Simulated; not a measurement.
Gas-phase electronic energies from the program, PBE0-D4/def2-TZVP geometries. CCSD(T)/CBS adds triple-zeta CCSD(T) − MP2 to the extrapolated MP2 energy (def2 sets, frozen cores). This one scheme is used for every species. DFT in def2-TZVPP. HSE06 is defined as in plane-wave codes. Elements past krypton have def2 core potentials. For Zr outer-core shells are correlated without core-valence functions, which leaves a few kJ/mol of doubt a bond. One conformer a species, not always the lowest.

Consider the formal hydrolysis of a Zr–N bond: `CC(C)(C)[NH][Zr]([F])([F])[F]` + H₂O → `[OH][Zr]([F])([F])[F]` + `CC(C)(C)N`.

`CC(C)(C)[NH][Zr]([F])([F])[F]`:

```xyz
19

C    -1.167   -0.517   -0.596
C    -0.305    0.365    0.302
C    -0.691    0.149    1.762
C    -0.495    1.831   -0.080
N     1.093   -0.019    0.099
Zr    1.840   -1.436   -1.117
F     3.728   -1.393   -0.873
F     1.349   -1.056   -2.928
F     1.102   -3.141   -0.652
H    -2.224   -0.270   -0.482
H    -0.914   -0.374   -1.652
H    -1.054   -1.575   -0.336
H    -1.733    0.428    1.938
H    -0.559   -0.898    2.042
H    -0.065    0.759    2.420
H    -0.222    1.993   -1.125
H     0.135    2.475    0.540
H    -1.533    2.141    0.061
H     1.715    0.539    0.676
```

H₂O:

Z-matrix (Å, degrees):
```
O
H 1 0.960
H 1 0.960 2 105.1
```

`[OH][Zr]([F])([F])[F]`:

```xyz
6

O    -0.238    1.262    0.628
Zr    0.074   -0.416   -0.204
F     1.877   -0.512   -0.809
F    -0.241   -1.821    1.041
F    -1.094   -0.625   -1.692
H    -0.378    2.112    1.036
```

`CC(C)(C)N`:

```xyz
16

C     0.147    0.787   -1.282
C     0.110   -0.070   -0.023
C    -0.896   -1.201   -0.194
C    -0.281    0.792    1.178
N     1.432   -0.679    0.132
H     0.423    0.179   -2.146
H     0.882    1.591   -1.182
H    -0.826    1.246   -1.471
H    -0.917   -1.839    0.695
H    -0.626   -1.822   -1.050
H    -1.904   -0.809   -0.347
H    -0.300    0.192    2.093
H    -1.271    1.240    1.050
H     0.439    1.603    1.321
H     1.454   -1.253    0.968
H     2.133    0.044    0.259
```

Problem. Is it downhill or uphill in electronic energy at CCSD(T)/CBS, and by how much? (Best estimate.)

Solution. The calculation gave: Downhill: ΔE = -52.9 kJ/mol.

Problem. What do these levels give: r2SCANh-D4, r2SCAN0-D4, HSE06-D4, BLYP, HSE06, MP2/def2-SVP, CCSD(T)/def2-SVP, CCSD(T)/def2-TZVPP, MP2/def2-QZVPP, SCS-MP2/def2-QZVPP, HF/CBS(def2), CCSD/CBS(def2)? (Estimate.)

Solution. Computed: r2SCANh-D4 -60.3, r2SCAN0-D4 -60.6, HSE06-D4 -56.8, BLYP -73.9, HSE06 -65.0, MP2/def2-SVP -61.5, CCSD(T)/def2-SVP -61.9, CCSD(T)/def2-TZVPP -51.9, MP2/def2-QZVPP -50.5, SCS-MP2/def2-QZVPP -56.4, HF/CBS(def2) -83.8, CCSD/CBS(def2) -57.7 kJ/mol.

Largest T1 diagnostic among the species: 0.017.

At CCSD(T), def2-SVP lies −9.1 kJ/mol from the extrapolated value and def2-TZVPP +1.0 kJ/mol. Leaving LDA and LC-ωPBE aside and taking each functional with its dispersion term where it has one, the values, not all of them listed here, spread over 11.8 kJ/mol, from CAM-B3LYP-D4 to revPBE-D4. LDA lies +8.0 kJ/mol from PBE without D4. In def2-TZVPP, CCSD(T) changes the Hartree–Fock value by +31.5 kJ/mol (the triples alone add +4.8 kJ/mol) and MP2 changes it by +33.5 kJ/mol.

Wall-clock times of runs on species here (3 to 19 atoms): CCSD(T)/def2-QZVPP single point, 1.4 s on 2 threads; PBE0-D4/def2-TZVPP single point (4 runs), 0.2 to 12 s each on 2 to 5 threads, plus one NVIDIA H100 GPU for one of the runs; LC-wPBE/def2-TZVPP single point (2 runs), 1.8 to 9.6 s each on 4 to 5 threads, plus one NVIDIA H100 GPU for one of the runs; HSE06-D4/def2-TZVPP single point, 7 s on 4 threads; MP2/def2-QZVPP single point (3 runs), 8 to 42 s each on 4 to 5 threads, plus one NVIDIA H100 GPU for one of the runs; CCSD(T)/def2-TZVPP single point (4 runs), 0.3 s to 10 min each on 2 to 5 threads, plus one NVIDIA H100 GPU for one of the runs. They ran on AMD EPYC 7R13 or Arm Neoverse V1 (where recorded). Some hosts and some GPUs were shared with other jobs. The program was a development build.
